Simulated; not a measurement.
The gradient vanishes at this geometry of CLi2, reached from a start meant as CLi2.

```xyz
3

Li    -1.3615    -0.4900     0.0074
C      0.0053     0.9945    -0.0043
Li     1.3562    -0.5045    -0.0031
```
Charge 0, spin multiplicity 3.

A frequency calculation with frozen-core CCSD(T)/def2-TZVP, unrestricted as run follows. What does it show?

Minimum. Modes (cm⁻¹): 275, 421, 544. No other multiplicity that converged ends lower. <S²> of the reference determinant is 2.93 against 2.00 for a pure state, so the energy is that of a mixture of spin states. Frozen core orbitals: 1, fewer than the noble-gas cores hold. The T1 diagnostic is 0.051, a warning sign for a single-reference method.
